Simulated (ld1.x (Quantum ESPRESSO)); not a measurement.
**PBE ultrasoft dataset for arsenic, fully relativistic all-electron reference.**

* Element: arsenic
* Generator: ld1.x (Quantum ESPRESSO) 7.5
* Type: ultrasoft
* Functional: PBE
* Relativity: fully relativistic
* Frozen core: [Ar]
* Valence charge: 15
* Reference configuration: 3d10 4s2 4p2.5 (charge +0.5)
* Partial waves: 4s (bound): rcut 1.10, rcutus 1.55 bohr; 4s channel at -1 Ry: rcut 1.10, rcutus 1.55 bohr; 4p (bound): rcut 1.05, rcutus 1.45 bohr; 4p channel at -0.35 Ry: rcut 1.05, rcutus 1.45 bohr; 3d (bound): rcut 0.50, rcutus 0.60 bohr; 3d channel at -2.8 Ry: rcut 0.50, rcutus 0.60 bohr
* Local potential: all-electron potential smoothed inside 1.10 bohr (lloc = -1)
* Core correction: none
* Augmentation charge: built from norm-conserving waves at rcut, not smoothed further

Open shells are filled in proportion to 2j + 1 (rel_dist='average').

All-electron outer shells of the reference configuration (PBE, scalar-relativistic, ld1.x):

```csv
shell,level (eV),outermost node (bohr),outermost maximum (bohr)
3p,-138.31,0.22,0.52
3d,-45.27,–,0.47
4s,-18.74,0.73,1.61
4p,-9.09,0.78,1.95
```

Estimate the cutoffs (Ry, on a coarse ladder) from which the occupation-weighted sum of valence levels, in a spherical-Bessel basis at the reference potential, stays within 10 and 1 mRy of its value at 400 Ry.

over 300 Ry and over 300 Ry.

Does the potential have ghost states?

Ghost states, extra bound levels that the all-electron valence spectrum of the same l lacks: p3/2 at -42.5 eV, s at -36.0 eV, p1/2 at -34.9 eV. A true bound ghost makes a file unfit for plane-wave use.

Is the overlap operator S = 1 + Σ q|β⟩⟨β| positive definite (Bessel basis up to 400 Ry)?

Yes: its lowest eigenvalue is 0.51 (s channel).

Which valence shell sets the plane-wave cutoff?

3d: its level needs over 300 Ry to come within 1 mRy, against 18 Ry for 4s.

Tests: 3d10 4s2 4p3; 3d10 4s2 4p2; 3d10 4s2 4p1; 3d9 4s2 4p4; 3d10 4s0 4p5; 3d10 4s2 4p3.3; 3d10 4s1 4p3. Which has the largest error in its energy relative to the reference configuration, and how large is it?

3d9 4s2 4p4, with -222 meV (all-electron minus pseudo) on +36.53 eV.

The run behind this took 2.7 s of wall time on one thread (processor not recorded).
